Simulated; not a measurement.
**Cost against result**

Saddle point of C2H11GeN, closed shell (C₂H₇N (CNC) + GeH₄ → C₂H₉GeN ([CH3][N]([CH3])[GeH3]) + H₂; bonds formed: Ge1–N7, H2–H6; bonds broken: Ge1–H2, H6–N7), PBE0-D4/def2-TZVP structure:

```csv
atom,x (Å),y (Å),z (Å)
Ge1,-0.1504,1.5048,-0.6982
H2,-1.4198,0.1533,-1.7196
H3,0.5123,1.7096,-2.0629
H4,-1.4344,2.2846,-0.4046
H5,0.8998,2.0169,0.3572
H6,-0.8848,-0.4619,-0.8795
N7,-0.1016,-0.3587,0.0045
C8,1.1650,-1.0411,-0.2035
C9,-0.6517,-0.5051,1.3421
H10,1.4102,-1.0201,-1.2681
H11,1.0904,-2.0845,0.1160
H12,1.9748,-0.5624,0.3554
H13,-1.6711,-0.1119,1.3530
H14,-0.0556,0.0373,2.0823
H15,-0.6829,-1.5609,1.6258
```

Barriers are electronic and count from the start structure reached by relaxing down the imaginary mode.

Computed with an electronic-structure code (basis: as named in each row); correlated methods freeze the cores. Filled d shells of the heavier atoms are correlated. The def2 sets are not built for correlating such inner shells, so the correlated values are less sure here. B3LYP uses VWN-RPA correlation. Extrapolation: Hartree–Fock as exp(−7.88 √X), correlation as X^−2.97.

Times are rough, for one single point on 8 threads of a shared host (Arm Neoverse V2).

The estimate by CCSD(T) at an estimated basis limit (MP2 extrapolated from triple and quadruple zeta, plus CCSD(T) − MP2 in triple zeta) is 49.32 kcal/mol.

| method | basis | time (s) | barrier (kcal/mol) | method less estimate |
| --- | --- | --- | --- | --- |
| HF | STO-3G | under 1 | 89.33 | 40.00 |
| PBE-D4 | STO-3G | under 1 | 55.70 | 6.38 |
| SPW92 | def2-SVP | under 1 | 35.48 | -13.84 |
| B3LYP-D4 | 6-31G | under 1 | 40.62 | -8.70 |
| PBE-D4 | def2-SVP | under 1 | 41.95 | -7.38 |
| PBE0-D4 | def2-SVP | under 1 | 46.26 | -3.06 |
| SPW92 | def2-TZVPP | under 1 | 36.38 | -12.94 |
| PBE-D4 | def2-TZVPP | 2 | 42.30 | -7.03 |
| BLYP-D4 | def2-TZVPP | 2 | 44.84 | -4.48 |
| B3LYP-D4 | def2-TZVPP | 2 | 47.96 | -1.37 |
| BHLYP-D4 | def2-TZVPP | 2 | 52.39 | 3.07 |
| PBE0-D4 | def2-TZVPP | 2 | 45.97 | -3.36 |
| CAM-B3LYP-D4 | def2-TZVPP | 2 | 49.79 | 0.46 |
| r2SCAN-D4 | def2-TZVPP | 3 | 45.11 | -4.22 |
| wB97M-V | def2-SVP | 3 | 49.31 | -0.02 |
| r2SCAN0-D4 | def2-TZVPP | 3 | 47.81 | -1.52 |
| RPA on PBE | def2-TZVPP | 4 | 48.83 | -0.50 |
| B2PLYP | def2-TZVPP | 4 | 49.72 | 0.40 |
| PBE-QIDH | def2-TZVPP | 4 | 48.28 | -1.04 |
| wB97X-V | def2-TZVPP | 5 | 49.93 | 0.61 |
| B97M-V | def2-TZVPP | 6 | 47.42 | -1.91 |
| wB97M-V | def2-TZVPP | 6 | 49.31 | -0.02 |
| CCSD(T) | def2-SVP | 8 | 52.65 | 3.33 |
| MP2 | def2-QZVPP | 21 | 47.65 | -1.67 |
| CCSD(T) | def2-TZVPP | 220 | 48.97 | -0.36 |

All methods are single points on the PBE0-D4 structures.

T1 diagnostic: at most 0.012.

Labels in which every atom is bracketed show which atoms are joined, not bond orders.
